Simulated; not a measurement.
A set of 12 reactions (isomerisation), with CCSD(T)/CBS values in kJ/mol:

```json
{"reaction": "`F[Si]([SiH3])([SiH3])Cl` → `F[SiH]([SiH3])[SiH2]Cl`", "ΔE": "15.3"}
{"reaction": "`N=COCF` → `OC/N=C\\F`", "ΔE": "-7.0"}
{"reaction": "`CC(F)Cl` → `FCCCl`", "ΔE": "18.0"}
{"reaction": "`[SiH3]OC[TeH]` → `OC([SiH3])[TeH]`", "ΔE": "94.2"}
{"reaction": "`[BH3-][O+]=C(C)C` → `CC(C)BO`", "ΔE": "-200.7"}
{"reaction": "`C=NC=N` → `NC#CN`", "ΔE": "88.0"}
{"reaction": "`C=C(O)B([SiH3])Cl` → `BC(C=O)[SiH2]Cl`", "ΔE": "-50.9"}
{"reaction": "`C=CC=C(F)F` → `C=C(F)/C=C/F`", "ΔE": "6.7"}
{"reaction": "`C/N=C(/O)C#N` → `Nc1ncco1`", "ΔE": "-54.6"}
{"reaction": "`FC[SiH2]CS` → `FCSC[SiH3]`", "ΔE": "14.8"}
{"reaction": "`CB[CH2][GaH2]` → `B[CH2][GaH][CH3]`", "ΔE": "7.3"}
{"reaction": "`S[SiH2]C1BC1` → `CC1B[SiH2]S1`", "ΔE": "-9.0"}
```

Calculated with an electronic-structure code (gas phase, PBE0-D4/def2-TZVP geometries, no zero-point term in ΔE). CBS: MP2 limit from def2 TZ/QZ plus the TZ coupled-cluster correction, frozen cores. This one scheme is used for every species. Double bonds are as drawn, so ΔE can hold a change between cis and trans. Functionals use def2-TZVPP. B3LYP here is the variant with VWN-RPA as its local correlation; programs differ in this. Elements past krypton have def2 core potentials. For Ga, Te outer-core shells are correlated without core-valence functions, which leaves a few kJ/mol of doubt a bond. Scalar relativity is left out up to krypton. One conformer a species, not always the lowest.

Question: Give the mean, mean absolute and largest difference (level minus CCSD(T)/CBS, kJ/mol) for: r2SCAN-D4, PBE0-D4, ωB97X-V, ωB97M-V, PBE, B3LYP, MP2/def2-TZVPP, SCS-MP2/def2-TZVPP, CCSD/def2-TZVPP, HF/def2-QZVPP, SCS-MP2/def2-QZVPP, HF/CBS(def2), MP2/CBS(def2), CCSD/CBS(def2). (Best estimate.)

Answer: Computed: 
| level | mean | mean absolute | largest |
| --- | --- | --- | --- |
| r2SCAN-D4 | 2.3 | 6.9 | 21.5 |
| PBE0-D4 | -1.9 | 7.2 | -31.5 |
| ωB97X-V | -0.2 | 4.9 | -18.6 |
| ωB97M-V | 0.5 | 5.1 | -12.7 |
| PBE | 1.4 | 8.5 | 27.8 |
| B3LYP | 3.2 | 4.6 | 18.9 |
| MP2/def2-TZVPP | -0.6 | 4.0 | -11.6 |
| SCS-MP2/def2-TZVPP | 1.6 | 4.4 | 20.5 |
| CCSD/def2-TZVPP | 1.8 | 2.9 | 8.8 |
| HF/def2-QZVPP | 2.6 | 8.5 | -23.6 |
| SCS-MP2/def2-QZVPP | 0.2 | 4.2 | 15.8 |
| HF/CBS(def2) | 2.6 | 8.5 | -23.8 |
| MP2/CBS(def2) | -3.1 | 4.9 | -17.7 |
| CCSD/CBS(def2) | -0.7 | 2.2 | -5.6 |

The largest T1 diagnostic in the set is 0.015, for `[BH3-][O+]=C(C)C` (customary mark 0.02).

CCSD(T)/CBS is a level of theory with its own doubt, and the functionals carry their triple-zeta basis error, so these figures describe this set and don't rank the functionals.

Wall-clock times of runs on species here (8 to 14 atoms): PBE0-D4/def2-TZVPP single point (24 runs), 1.7 to 12 s each on 2 to 4 threads; B97M-V/def2-TZVPP single point (10 runs), 3.7 to 25 s each on 2 to 4 threads; CCSD(T)/def2-QZVPP single point, 8 s on one NVIDIA H100 GPU, with 2 threads; wB97M-V/def2-TZVPP single point (24 runs), 5.5 to 37 s each on 2 to 4 threads; PBE0-D4/def2-TZVP relaxation (24 runs), 12 s to 3.1 min each on 2 to 4 threads; CCSD(T)/def2-TZVPP single point (24 runs), 2.2 s to 6.5 min each on 2 to 4 threads, plus one NVIDIA H100 GPU for one of the runs. They ran on various AMD EPYC, Arm Neoverse and Intel Xeon processors (where recorded). Some hosts and some GPUs were shared, so the times are rough. The program was a development build.
